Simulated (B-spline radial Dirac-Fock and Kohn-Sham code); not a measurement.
Scattering functions of Po¹³⁺

System: polonium as Po¹³⁺, configuration [Xe] 4f14 5d3.

The run's input, task.json:

```json
{"items": [{
  "Z": 84,
  "q": 13,
  "cfg": [[1, 0, 2], [2, 0, 2], [2, 1, 6], [3, 0, 2], [3, 1, 6], [3, 2, 10], [4, 0, 2], [4, 1, 6], [4, 2, 10], [4, 3, 14], [5, 0, 2], [5, 1, 6], [5, 2, 3]],
  "A": 209,
  "rrms": 5.5628,
  "do": ["scatter"],
  "s": [0.0, 0.09, 0.11, 0.13, 0.16, 0.2, 0.25, 0.3, 0.37, 0.45, 0.55, 0.68, 0.83, 1.01, 1.24, 1.52, 1.86, 2.28, 2.79, 3.42, 4.19, 5.13, 6.28],
  "pz": [0, 0.1, 0.2, 0.3, 0.4, 0.5, 0.6, 0.8, 1.0, 1.2, 1.4, 1.6, 1.8, 2.0, 2.5, 3.0, 4.0, 5.0, 7.0, 10.0, 15.0, 20.0, 30.0, 40.0, 60.0, 100.0],
  "hv_scatter": [1000, 5000, 10000, 17479.3, 50000, 200000, 500000, 1000000]
}]}
```

Launch: `python xray_run.py task.json out`

Level of theory: configuration-average Dirac-Fock orbitals; an atomic code on a B-spline grid. f₀ is the Fourier transform of the spherical electron density, S the Waller-Hartree incoherent function, and s = sin θ/λ. The electron scattering factor follows from the Mott-Bethe formula f_e = 0.023934 Å⁻¹·(Z − f₀)/s².

```
s (Å⁻¹)      f₀       S  f_e (Å)
      0  71.000   0.000        –
   0.09  70.022   0.856   41.301
   0.11  69.551   1.259   28.580
   0.13  68.995   1.727   21.251
   0.16  68.012   2.533   14.947
    0.2  66.456   3.762   10.497
   0.25  64.186   5.460    7.588
    0.3  61.654   7.245    5.943
   0.37  57.860   9.764    4.570
   0.45  53.454  12.570    3.610
   0.55  48.215  15.925    2.831
   0.68  42.224  19.988    2.162
   0.83  36.513  24.123    1.650
   1.01  30.987  28.273    1.244
   1.24  25.428  32.727    0.912
   1.52  20.509  37.453    0.658
   1.86  16.764  42.469    0.465
   2.28  14.100  47.631    0.322
   2.79  11.766  52.271    0.222
   3.42   9.183  56.158    0.153
   4.19   6.826  59.412    0.105
   5.13   5.296  62.204    0.072
   6.28   4.392  64.553    0.048
```

f₀ starts at the number of electrons, 71, and has fallen to half at s ≈ 0.86 Å⁻¹. The sum of ⟨r²⟩ over the electrons is 16.64 bohr². For an ion f_e diverges as s goes to zero, because of the net charge.

Values without a named source are computed, but for edge energies of neutral atoms, which are taken from tables.
